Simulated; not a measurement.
Species: Am+. Configuration: [Rn] 5f7 7s1 (the NIST ground configuration).

Calculated with a radial shooting solver on a logarithmic mesh with Libxc functionals: scalar-relativistic Kohn-Sham, LDA (Slater exchange, VWN5 correlation), spin-polarised, spherical densities, finite nucleus; open shells are filled with parallel spins first (spin-orbit coupling, left out, can overturn this in heavy ions); Fermi nuclear charge, rms radius 5.9048 fm.

Energy parts (Ry):
part                        energy
total                  -60702.5788
kinetic                 72252.9292
electron-nucleus      -154457.7802
Hartree                 22473.5747
exchange-correlation     -971.3025

Orbitals (lengths in bohr, moments of r in powers of bohr; <r^-3> diverges for s and p1/2):
orbital  occ.  eigenvalue (Ry)  <r^-3>
1s up       1        -9210.408       -
1s down     1        -9210.407       -
2s up       1        -1744.112       -
2s down     1        -1744.109       -
2p up       3        -1434.018   54460
2p down     3        -1434.016   54460
3s up       1        -445.1904       -
3s down     1        -445.1387       -
3p up       3        -359.7393   13370
3p down     3        -359.6857   13380
3d up       5        -288.8553    1444
3d down     5        -288.8120    1444
4s up       1        -115.7386       -
4s down     1        -115.6999       -
4p up       3        -87.83984    3579
4p down     3        -87.80386    3579
4d up       5        -60.92989   354.3
4d down     5        -60.89041   354.3
4f up       7        -32.85582   80.32
4f down     7        -32.80076   80.34
5s up       1        -26.40626       -
5s down     1        -26.23281       -
5p up       3        -17.62481   880.7
5p down     3        -17.40611   888.5
5d up       5         -8.71233   71.66
5d down     5         -8.45162   72.46
5f up       7         -0.74694   7.295
5f down     0         -0.48971   6.948
6s up       1         -4.29777       -
6s down     1         -4.03844       -
6p up       3         -2.23021   136.3
6p down     3         -2.02682   129.0
7s up       1         -0.71453       -
7s down     0         -0.62365       -

The highest occupied level is 7s up at -9.722 eV. The spin density at the nucleus is 202.1 e/bohr^3 (1s 0.7, 2s -3.3, 3s -15.3, 4s 11.3, 5s -65.6, 6s 48.6, 7s 225.7). Spin moment in Bohr magnetons: 8. The density falls to 0.001 e/bohr^3 at r = 4.49 bohr. For comparison, the ionisation energy in NIST's Atomic Spectra Database is 11.7 eV (semi-empirical). In exact Kohn-Sham theory the highest level is minus the ionisation energy, but local and semilocal functionals leave it too shallow, through self-interaction and a potential that decays too fast; potentials with the right tail come closer.

The calculation behind this took 0.32 s of wall time on one thread (processor not recorded).
